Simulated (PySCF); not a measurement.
Job file and geometry (Å, from GFN2-xTB) of an NMR shielding run on `CCC#CC[SiH2][AsH2]`, C5H11AsSi, GIAO PBE0/pcSseg-1 NMR shielding, non-relativistic, gas phase in PySCF 2.14.0, density-fitted response routines; density fitting, a coarse starting grid and PySCF grid level 2 are the driver's defaults:

```
$ OMP_NUM_THREADS=1 python probes_run.py task.json out

{"job": {"kind": "nmr", "xc": "PBE0", "basis": "pcSseg-1"}, "charge": 0, "multiplicity": 1}
C     -2.463481     1.077645    -0.010613
C     -1.988119     0.881643     1.428771
C     -0.659566     0.296463     1.451793
C      0.444514    -0.174906     1.492088
C      1.768582    -0.742441     1.431691
Si     2.104694    -1.385246    -0.352891
As     0.616929    -0.305384    -1.772697
H     -2.529212     0.116774    -0.521117
H     -3.442163     1.552152    -0.026288
H     -1.758114     1.704640    -0.557572
H     -1.964424     1.844971     1.948146
H     -2.680382     0.225094     1.964925
H      1.860064    -1.551559     2.157049
H      2.497886     0.024409     1.701565
H      1.866224    -2.840986    -0.368364
H      3.545131    -1.203438    -0.608578
H      1.493349    -0.536287    -2.971468
H      1.279329     1.022772    -1.562093
```

Q: Write the output of this run.

A: 
```
coarse grid: 66840 points
cycle   1  E = -2721.4981028246  dE = -2.205e-01  |g| = 7.659e-01  |ddm| = 4.295e+00
cycle   2  E = -2721.5033975269  dE = -5.295e-03  |g| = 5.774e-01  |ddm| = 1.043e+00
cycle   3  E = -2721.5521104526  dE = -4.871e-02  |g| = 9.907e-02  |ddm| = 6.180e-01
cycle   4  E = -2721.5540317939  dE = -1.921e-03  |g| = 4.567e-02  |ddm| = 1.391e-01
cycle   5  E = -2721.5544774446  dE = -4.457e-04  |g| = 1.500e-02  |ddm| = 4.288e-02
cycle   6  E = -2721.5545343024  dE = -5.686e-05  |g| = 2.307e-03  |ddm| = 1.483e-02
cycle   7  E = -2721.5545355358  dE = -1.233e-06  |g| = 5.328e-04  |ddm| = 2.867e-03
final grid: 140136 points
cycle   8  E = -2721.5545392703  dE = -3.316e-08  |g| = 6.115e-04  |ddm| = 3.309e-03
cycle   9  E = -2721.5545392374  dE =  3.295e-08  |g| = 7.539e-04  |ddm| = 1.360e-03
cycle  10  E = -2721.5545393422  dE = -1.048e-07  |g| = 1.360e-04  |ddm| = 6.719e-04
cycle  11  E = -2721.5545393466  dE = -4.452e-09  |g| = 1.869e-05  |ddm| = 1.137e-04
cycle  12  E = -2721.5545393467  dE = -9.277e-11  |g| = 3.382e-06  |ddm| = 2.603e-05
converged SCF energy = -2721.5545393467

GIAO shielding tensors (ppm)
atom      isotropic    diamagn.    paramagn.     s11        s22        s33       span
  0 C      167.337     249.160     -81.823    157.474    166.248    178.288     20.814
  1 C      170.670     252.912     -82.242    160.945    170.571    180.494     19.549
  2 C       95.749     267.866    -172.117      7.488     15.434    264.326    256.838
  3 C      102.832     266.534    -163.702     17.840     29.475    261.181    243.342
  4 C      186.391     257.489     -71.098    176.122    182.479    200.571     24.449
  5 Si     391.675     879.784    -488.109    341.811    389.390    443.825    102.013
  6 As    2024.587    2879.017    -854.430   1885.719   1977.724   2210.318    324.599
  7 H       30.083      31.794      -1.711     26.424     29.802     34.023      7.599
  8 H       30.582      28.822       1.760     25.838     27.770     38.137     12.300
  9 H       30.353      32.256      -1.902     26.388     30.328     34.345      7.957
 10 H       29.368      29.667      -0.299     23.901     27.987     36.214     12.313
 11 H       29.364      29.550      -0.186     23.986     27.945     36.162     12.176
 12 H       29.683      28.566       1.117     23.989     27.360     37.699     13.710
 13 H       29.868      30.012      -0.144     24.427     27.625     37.551     13.124
 14 H       27.231      28.618      -1.386     23.275     24.959     33.460     10.186
 15 H       27.001      28.107      -1.106     22.820     24.820     33.363     10.543
 16 H       30.103      29.330       0.773     22.663     23.528     44.118     21.456
 17 H       30.115      31.394      -1.280     22.821     25.142     42.381     19.559
```

Relativistic effects, spin–orbit coupling among them, are left out; they matter for As and for the light atoms bonded to it.

Size and cost of the density-fitted run: 205 basis functions, 2.6 min wall time (2.1 min CPU) on 1 thread of an Intel Xeon, shared host; peak memory 1 GiB.
